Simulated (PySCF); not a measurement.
# What PySCF settings do for CaH⁺

Base input, run as `OMP_NUM_THREADS=1 python input.py` with PySCF 2.14:

```python
from pyscf import gto, scf, cc

mol = gto.M(
    atom='Ca 0 0 0; H 0 0 1.909',
    basis='6-31+g*',
    charge=1,
    spin=2,
    symmetry=True,
    verbose=4,
)
mf = scf.UHF(mol)
mf.kernel()
mycc = cc.CCSD(mf, frozen=5)
mycc.kernel()
e = mycc.ipccsd(nroots=5)[0]
print('roots (eV) =', (e*27.211386).round(3))
mf.dip_moment()
print('orbital energies (hartree):', [e[max(0, n-3):n+3].round(4) for e, n in zip(mf.mo_energy, mol.nelec)])
```

Base result: E(SCF) = -676.967956 Eh, 9 cycles, E(CCSD) − E(SCF) = -0.01223 Eh, ⟨S²⟩ = 2.000, ionisation roots 10.787, 22.137, 24.392, 24.392, 26.237 eV. The bond length is a typed value, not an optimised one. The dipole of an ion depends on the origin. No search for the lowest solution was made.

Hardware: Arm Neoverse V1, 1 thread, shared host. Wall time 1.3 s, peak memory 0.11 GiB.

Each row names what differs from the base; energies in brackets are changes from the base.

```tsv
change	result
functional: none (Hartree–Fock) → m06; SCF type: UHF → UKS; step after the SCF: eomip → analyze	E(SCF) = -677.716620 Eh, 8 cycles, ⟨S²⟩ = 2.000
number of roots: 5 → 2	E(SCF) = -676.967956 Eh (+0.0000 eV), 9 cycles, E(CCSD) − E(SCF) = -0.01223 Eh, ⟨S²⟩ = 2.000, ionisation roots 10.787, 22.137 eV
geometry: bond 1.909 → bond 1.68	E(SCF) = -676.929538 Eh (+1.0454 eV), 9 cycles, E(CCSD) − E(SCF) = -0.01232 Eh, ⟨S²⟩ = 2.000, ionisation roots 10.767, 22.735, 24.764, 24.764, 26.701 eV
geometry: bond 1.909 → bond 3.818	E(SCF) = -677.017160 Eh (-1.3389 eV), 8 cycles, E(CCSD) − E(SCF) = -0.01204 Eh, ⟨S²⟩ = 2.000, ionisation roots 11.371, 17.125, 20.667, 20.821, 20.821 eV
smearing width (hartree): none → 0.005; step after the SCF: eomip → none [smearing does not keep the typed spin]	E(SCF) = -677.042444 Eh (-2.0269 eV), 7 cycles
geometry: bond 1.909 → bond 1.527	E(SCF) = -676.886525 Eh (+2.2158 eV), 9 cycles, E(CCSD) − E(SCF) = -0.01256 Eh, ⟨S²⟩ = 2.000, ionisation roots 10.771, 22.835, 24.793, 24.793, 26.738 eV
geometry: bond 1.909 → bond 2.386	E(SCF) = -677.000839 Eh (-0.8948 eV), 8 cycles, E(CCSD) − E(SCF) = -0.01223 Eh, ⟨S²⟩ = 2.000, ionisation roots 10.928, 20.365, 23.257, 23.257, 24.676 eV
initial guess: minao → 1e [may be another electronic state]	not converged: SCF after 50 cycles
functional: none (Hartree–Fock) → wb97x; SCF type: UHF → UKS; step after the SCF: eomip → analyze	E(SCF) = -677.737145 Eh, 9 cycles, ⟨S²⟩ = 2.000
basis set: 6-31+g* → x2c-svpall; spin-free X2C: off → on	E(SCF) = -679.791045 Eh, 10 cycles, E(CCSD) − E(SCF) = -0.10721 Eh, ⟨S²⟩ = 2.000, ionisation roots 10.948, 21.998, 22.573, 22.573, 24.569 eV
spin (2S): 2 → 6 [a high spin state]	E(SCF) = -674.443964 Eh (+68.6813 eV), 10 cycles, E(CCSD) − E(SCF) = -0.02374 Eh, ⟨S²⟩ = 12.000, ionisation roots 13.219, 13.219, 13.615, 13.989, 13.989 eV
DIIS space: default → 4	E(SCF) = -676.967956 Eh (+0.0000 eV), 9 cycles, E(CCSD) − E(SCF) = -0.01223 Eh, ⟨S²⟩ = 2.000, ionisation roots 10.787, 22.137, 24.392, 24.392, 26.237 eV
step after the SCF: eomip → mp2	E(SCF) = -676.967956 Eh (+0.0000 eV), 9 cycles, E(MP2) − E(SCF) = -0.01071 Eh, ⟨S²⟩ = 2.000
basis set: 6-31+g* → 6-311++g**	E(SCF) = -677.013378 Eh (-1.2360 eV), 10 cycles, E(CCSD) − E(SCF) = -0.19639 Eh, ⟨S²⟩ = 2.001, ionisation roots 11.061, 22.025, 23.440, 23.440, 24.643 eV
PCM solvent, dielectric constant: none → 32.6; step after the SCF: eomip → analyze	E(SCF) = -677.069382 Eh (-2.7600 eV), 9 cycles, ⟨S²⟩ = 2.000
geometry: bond 1.909 → bond 1.852	E(SCF) = -676.960502 Eh (+0.2028 eV), 9 cycles, E(CCSD) − E(SCF) = -0.01224 Eh, ⟨S²⟩ = 2.000, ionisation roots 10.779, 22.318, 24.507, 24.507, 26.380 eV
spin (2S): 2 → 4	not converged: SCF after 50 cycles
charge: 1 → 3	not converged: SCF after 50 cycles
geometry: bond 1.909 → bond 2.043	E(SCF) = -676.981572 Eh (-0.3705 eV), 9 cycles, E(CCSD) − E(SCF) = -0.01222 Eh, ⟨S²⟩ = 2.000, ionisation roots 10.815, 21.665, 24.089, 24.089, 25.858 eV
SCF type: UHF → RHF [runs as restricted open-shell]	E(SCF) = -676.967833 Eh (+0.0033 eV), 8 cycles, E(CCSD) − E(SCF) = -0.01235 Eh, ionisation roots 10.787, 22.137, 24.390, 24.390, 26.235 eV
```

Question: Order these changes by how far they move the SCF energy from the base, largest first: (1) PCM solvent, dielectric constant: none → 32.6; step after the SCF: eomip → analyze; (2) geometry: bond 1.909 → bond 1.527; (3) geometry: bond 1.909 → bond 1.68; (4) geometry: bond 1.909 → bond 3.818.

Answer: (1) -2.7600 eV, (2) +2.2158 eV, (4) -1.3389 eV, (3) +1.0454 eV.
